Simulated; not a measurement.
Compare A (`C[Si]C(C)C`) with its isomer B (`CC/C=C/[SiH3]`).

Calculated with an electronic-structure code (gas phase, PBE0-D4/def2-TZVP geometries, no zero-point term in ΔE). CCSD(T)/CBS adds triple-zeta CCSD(T) − MP2 to the extrapolated MP2 energy (def2 sets, frozen cores). Functionals use def2-TZVPP. B3LYP here is the variant with VWN-RPA as its local correlation; programs differ in this. Each species was taken in one conformer, which may not be the lowest.

Q: Which is lower in electronic energy at CCSD(T)/CBS, and by how much? (Estimate.)

A: the program gave: B, by 70.5 kJ/mol.

Q: Give E(B) − E(A) in kJ/mol with B3LYP-D4, CCSD/def2-TZVPP, PBE0-D4, CCSD(T)/def2-TZVPP, B3LYP, PBE-D4, MP2/def2-TZVPP. (An estimate is asked.)

A: the program gave: B3LYP-D4 -73.5, CCSD/def2-TZVPP -70.9, PBE0-D4 -64.2, CCSD(T)/def2-TZVPP -70.1, B3LYP -82.4, PBE-D4 -61.5, MP2/def2-TZVPP -72.7. None reverses the order clearly.

Largest T1 diagnostic: 0.011.

In def2-TZVPP, CCSD(T) changes the Hartree–Fock value by +35.6 kJ/mol (the triples alone add +0.8 kJ/mol) and MP2 changes it by +33.0 kJ/mol. The D4 term adds +8.9 kJ/mol with B3LYP and +4.6 kJ/mol with PBE0; it sums over pairs of atoms, weighted by their polarisabilities, and B3LYP, whose exchange is more repulsive, gets the larger term.

Wall-clock times of runs on species here (15 atoms): PBE-D4/def2-TZVPP single point (2 runs), 3.8 s each; B3LYP-D4/def2-TZVPP single point (2 runs), 7 to 7.5 s each; PBE0-D4/def2-TZVP relaxation (2 runs), 41 to 46 s each; CCSD(T)/def2-TZVPP single point (2 runs), 18 to 20 min each. They ran on 4 threads of Arm Neoverse V1. The hosts were shared, and the program was a development build.
